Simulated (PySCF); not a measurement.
# Ionising AtBr

RHF-CCSD(T); basis At cc-pVDZ-PP with ECP60, Br cc-pVDZ-PP with ECP10; scalar-relativistic core potentials; PySCF 2.14. Neutral (RHF): singlet (closed shell), Re = 2.632 Å, ωe = 221 cm⁻¹, De = 1.54 eV.

AtBr⁺ (UHF): doublet (π ↑), Re = 2.544 Å, ωe = 249 cm⁻¹. The energies at the minima are -677.10419 hartree for AtBr and -676.75768 for AtBr⁺.

Problem. Work out the adiabatic ionisation energy, without and with harmonic zero-point energies (1 hartree = 27.2114 eV, 1 eV = 8065.5 cm⁻¹), and the change of the bond length.

Solution. At CCSD(T): 0.34651 hartree = 9.429 eV between the minima; the zero-point term (249.0 − 221.0)/2 cm⁻¹ = +0.002 eV makes it 9.431 eV. Re changes by -8.8 pm against the neutral. The electron leaves a π orbital, and the shorter bond of the ion fits an antibonding orbital, or a change in how ionic the bond is.

Correlated steps freeze 8 core orbitals. Correlated levels converge slowly with the basis: in double zeta they bind strong bonds too weakly, by up to about 1 eV, and carry superposition errors of some tenths. Spin–orbit coupling is left out, which matters for elements this heavy, above all for dissociation energies. Where the molecule has an RHF reference, its open-shell atoms are computed with UHF. States were picked by a PBE0 search and need not be the measured ground states.

Neutral and ion stand on different kinds of reference determinant, which adds to the error of the difference.
